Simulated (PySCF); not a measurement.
C₅H₁₂O₄, SMILES `COC(OC)(OC)OC`, neutral singlet in the gas phase. 

Cartesian coordinates (Å):
SMILES: COC(OC)(OC)OC
```xyz
21

C     -1.4678     1.1100    -1.5072
O     -0.5436     0.0611    -1.2736
C      0.0000     0.0000     0.0000
O      0.5458     1.2406     0.2900
C      1.0693     1.4012     1.5974
O     -0.9460    -0.2866     0.9717
C     -1.5495    -1.5669     0.8957
O      0.9437    -1.0151     0.0120
C      1.9480    -0.9443    -0.9858
H     -0.9676     2.0908    -1.5085
H     -1.9140     0.9204    -2.4931
H     -2.2618     1.1178    -0.7421
H      1.7794     0.5942     1.8430
H      0.2668     1.4085     2.3512
H      1.5959     2.3653     1.6076
H     -2.3715    -1.5694     1.6245
H     -0.8307    -2.3631     1.1441
H     -1.9541    -1.7563    -0.1124
H      2.4365     0.0442    -0.9885
H      1.5314    -1.1362    -1.9868
H      2.6896    -1.7163    -0.7390
```
Charge 0, spin multiplicity 1.

All levels are single points at this geometry (B3LYP-D3(BJ)/def2-SVP); Pople sets use spherical d functions. Orbital energies aren't observables, and empty levels follow the basis.

M06-2X/6-31G* in PySCF gives gap (eV) = 13.25.

Question: Estimate the gap (eV) from each of these levels: B3LYP-D3(BJ)/def2-TZVP in PySCF; PBE-D3(BJ)/def2-TZVP in PySCF; B3LYP/6-311+G** in PySCF; BP86/6-31G* in PySCF; HF/STO-3G in PySCF.

Answer: 
| level | gap (eV) |
|---|---|
| B3LYP-D3(BJ)/def2-TZVP in PySCF | 8.81 |
| PBE-D3(BJ)/def2-TZVP in PySCF | 6.93 |
| B3LYP/6-311+G** in PySCF | 7.96 |
| BP86/6-31G* in PySCF | 8.03 |
| HF/STO-3G in PySCF | 24.09 |
